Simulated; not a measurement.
Reactions of C2H7BGeO (`BC(=C)[O][GeH3]`).

Gas-phase electronic energies from the program, PBE0-D4/def2-TZVP geometries. CCSD(T)/CBS adds triple-zeta CCSD(T) − MP2 to the extrapolated MP2 energy (def2 sets, frozen cores). This one scheme is used for every species. Functionals use def2-TZVPP. For Ge, Se outer-core shells are correlated without core-valence functions, which leaves a few kJ/mol of doubt a bond. Scalar relativity is left out up to krypton. Each species was taken in one conformer, which may not be the lowest.

```
                                                            reaction  CCSD(T)/CBS(def2) (kJ/mol)
`BC(=C)[O][GeH3]` + `N[SiH](O)F` → `O[SiH](F)[NH][GeH3]` + `BC(=C)O`                           9
            `BC(=C)[O][GeH3]` + `NC=O` → `O=C[NH][GeH3]` + `BC(=C)O`                           1
  `BC(=C)[O][GeH3]` + `[NH2][GeH3]` → `[GeH3][NH][GeH3]` + `BC(=C)O`                          10
  `BC(=C)[O][GeH3]` + `[SiH3][SeH]` → `[SiH3][Se][GeH3]` + `BC(=C)O`                           ?
    `BC(=C)[O][GeH3]` + `[SH][GeH3]` → `[GeH3][S][GeH3]` + `BC(=C)O`                           ?
               `BC(=C)[O][GeH3]` + `CSS` → `CS[S][GeH3]` + `BC(=C)O`                         -30
              `BC(=C)[O][GeH3]` + `NCF` → `BC(=C)NCF` + `[OH][GeH3]`                         -21
```

Q: Fill in the missing values. (Best estimate.)

A: The calculation gave: `BC(=C)[O][GeH3]` + `[SiH3][SeH]` → `[SiH3][Se][GeH3]` + `BC(=C)O`: -45.8 kJ/mol; `BC(=C)[O][GeH3]` + `[SH][GeH3]` → `[GeH3][S][GeH3]` + `BC(=C)O`: -33.8 kJ/mol.

Largest T1 diagnostic: 0.016, for `NC=O`.

Wall-clock times of runs on species here (6 to 13 atoms): PBE0-D4/def2-TZVPP single point (17 runs), 0.3 to 15 s each on 2 to 4 threads; PBE0-D4/def2-TZVP vibrational analysis (16 runs), 7 s to 6.5 min each on 2 to 4 threads, plus one NVIDIA H100 GPU for one of the runs. They ran on various AMD EPYC, Arm Neoverse and Intel Xeon processors (where recorded). Some hosts and some GPUs were shared, so the times are rough. The program was a development build.
